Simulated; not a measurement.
Reaction (substitution at a C–C bond): `C[CH2][AlH][CH3]` + H–F → `[CH3][AlH][CH2]F` + CH₄

Isolated molecules relaxed with PBE0-D4/def2-TZVP; ΔE leaves out vibrations. CCSD(T)/CBS adds triple-zeta CCSD(T) − MP2 to the extrapolated MP2 energy (def2 sets, frozen cores). This one scheme is used for every species. DFT in def2-TZVPP. HSE06 is defined as in plane-wave codes. One conformer a species, not always the lowest.

`C[CH2][AlH][CH3]`:

```xyz
13

C     1.617    0.594    0.495
C     0.956   -0.780    0.584
Al   -0.873   -0.932   -0.111
C    -1.832    0.585   -0.885
H     1.687    0.942   -0.540
H     1.050    1.352    1.042
H     2.632    0.595    0.903
H     1.567   -1.532    0.066
H     0.939   -1.128    1.627
H    -1.600   -2.351   -0.039
H    -1.247    1.508   -0.900
H    -2.756    0.783   -0.329
H    -2.141    0.366   -1.913
```

H–F:

```xyz
2

F     0.206   -0.143    0.386
H    -0.206    0.143   -0.386
```

`[CH3][AlH][CH2]F`:

Cartesian coordinates in Å:
```
C 0.855 0.723 -1.321
Al -0.684 0.134 -0.275
C -0.366 -0.785 1.455
F -1.555 -1.153 2.095
H 0.815 1.804 -1.493
H 1.815 0.496 -0.851
H 0.850 0.258 -2.312
H -2.171 0.371 -0.776
H 0.203 -0.154 2.151
H 0.236 -1.695 1.326
```

CH₄:

```xyz
5

C     0.000    0.000    0.000
H    -0.773   -0.468    0.609
H     0.168   -0.597   -0.896
H     0.925    0.063    0.573
H    -0.320    1.002   -0.285
```

```
        level  ΔE (eV)
       B97M-V     0.40
     HSE06-D4     0.53
      LC-ωPBE     0.48
CCSD/def2-SVP     0.48
```

**Question.** What does CCSD(T)/CBS give? (Best estimate.)

**Answer.** The program gave: +0.59 eV. The listed levels differ from it by -0.19, -0.06, -0.11, -0.11 eV.

Largest T1 diagnostic among the species: 0.010.

At CCSD(T), def2-SVP lies −0.10 eV from the extrapolated value and def2-TZVPP −0.02 eV. Leaving LDA and LC-ωPBE aside and taking each functional with its dispersion term where it has one, the values, not all of them listed here, spread over 0.24 eV, from BLYP-D4 to PBE-QIDH. LDA lies +0.11 eV from PBE without D4. In def2-TZVPP, CCSD(T) changes the Hartree–Fock value by +0.23 eV (the triples alone add +0.02 eV) and MP2 changes it by +0.33 eV.

CCSD(T)/CBS has its own doubt, a few kJ/mol and more with outer-core shells, so smaller differences from it don't rank the levels.

Wall times of runs on species here (2 to 13 atoms): BLYP-D4/def2-TZVPP single point (4 runs), 0.15 to 2.5 s each on 2 to 4 threads; PBE0-D4/def2-TZVPP single point (4 runs), 0.15 to 3.3 s each on 2 to 4 threads; LC-wPBE/def2-TZVPP single point, 3.1 s on 2 threads; B97M-V/def2-TZVPP single point (4 runs), 0.45 to 12 s each on 2 to 4 threads; CCSD(T)/def2-TZVPP single point (4 runs), 0.25 s to 1.7 min each on 2 to 4 threads; PBE0-D4/def2-TZVP vibrational analysis (4 runs), 1.2 s to 2.3 min each on 2 to 4 threads. They ran on Arm Neoverse V2 or Intel Xeon at 2.8 GHz (where recorded). Some hosts were shared, so the times are rough. The program was a development build.
